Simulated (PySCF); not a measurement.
Compound: CH₅GaS.
Structure used (GFN2-xTB), in Å, numbered top down from 1:
```
atom  x, y, z in Å
C1    -1.359   -0.087   -0.140
S2    -0.083   -1.353    0.253
Ga3    1.690   -0.021    0.192
H4    -0.899    0.900   -0.255
H5    -2.078   -0.071    0.674
H6    -1.851   -0.380   -1.062
H7     3.171   -0.487    0.431
H8     1.418    1.508   -0.116
```

The closed-shell SCF was solved with PySCF and density fitting under several settings on one GFN2-xTB geometry (grid level 2 and gas phase unless stated).

| settings | basis functions | SCF cycles | E (Eh) | HOMO (eV) | LUMO (eV) | dipole (D) |
| --- | --- | --- | --- | --- | --- | --- |
| PBE0/pcSseg-1 | 107 | 11 | -2363.5011 | -7.23 | -1.48 | 1.41 |
| PBE0/def2-SVPD | 125 | 11 | -2363.3347 | -7.19 | -1.45 | 1.34 |
| X3LYP/pcSseg-2, IEF-PCM chloroform | 212 | 11 | -2364.1632 | -6.92 | -1.40 | 1.65 |
| PBE0/pcSseg-1, IEF-PCM dimethylsulfoxide, damping 0.2 at the start, DIIS from the seventh cycle, energy threshold 1e-08 Eh | 107 | 13 | -2363.5068 | -7.17 | -1.10 | 1.93 |
| OPBE/def2-SVPD, grid level 3, start guess atom | 125 | 11 | -2364.2828 | -6.07 | -1.92 | 1.35 |
| OPBE/cc-pVTZ, IEF-PCM tetrahydrofuran | 177 | 12 | -2364.7427 | -5.92 | -1.60 | 1.70 |
| PBE0/cc-pVTZ | 177 | 11 | -2363.7973 | -7.15 | -1.43 | 1.30 |
| PBE0/3-21G | 54 | 10 | -2352.0710 | -7.18 | -1.44 | 1.72 |

Problem. Estimate the row for these settings: PBE0/def2-SVPD, IEF-PCM chloroform, start guess sap, energy threshold 1e-07 Eh.

Solution. 
```
                                                                      settings  basis functions  SCF cycles      E (Eh)  HOMO (eV)  LUMO (eV)  dipole (D)
PBE0/def2-SVPD, IEF-PCM chloroform, start guess sap, energy threshold 1e-07 Eh              125          10  -2363.3385      -7.15      -1.21        1.73
```

Problem. Over all rows, what range does the HOMO–LUMO gap span?

Solution. From 4.15 eV (OPBE/def2-SVPD, grid level 3, start guess atom) to 6.07 eV (PBE0/pcSseg-1, IEF-PCM dimethylsulfoxide, damping 0.2 at the start, DIIS from the seventh cycle, energy threshold 1e-08 Eh). The functional of the narrowest has no exact exchange, that of the widest 25 % exact exchange.

Problem. And the dipole moment?

Solution. From 1.30 D (PBE0/cc-pVTZ) to 1.93 D (PBE0/pcSseg-1, IEF-PCM dimethylsulfoxide, damping 0.2 at the start, DIIS from the seventh cycle, energy threshold 1e-08 Eh); the largest is 1.48 times the smallest, and the median is 1.65 D.

Problem. Compare two rows with the functional PBE0: PBE0/cc-pVTZ and PBE0/3-21G. Which energy is lower, and by how much?

Solution. PBE0/cc-pVTZ (177 functions) lies 11.7263 Eh or 7358 kcal/mol below PBE0/3-21G (54 functions).

Cycle counts include a coarse-grid stage where the run had one. The structure is a single GFN2-xTB conformer; no vibrational corrections.

Cost: 9 timed runs behind this (inputs of 8 atoms) needed 2.7 to 30 s of wall time each (median 8.8 s), on one thread of Arm Neoverse V2 (where recorded). Among them: PBE0/3-21G NMR shielding, 2.7 s; PBE0/pcSseg-1 NMR shielding (2 runs), 5 to 7 s each; TDDFT OPBE/def2-SVPD, 8.8 s; OPBE/cc-pVTZ indirect spin-spin coupling, 14 s; PBE0/cc-pVTZ indirect spin-spin coupling, 23 s; X3LYP/pcSseg-2 indirect spin-spin coupling, 30 s. This isn't a like-for-like benchmark. Some hosts were shared, so the times are rough.
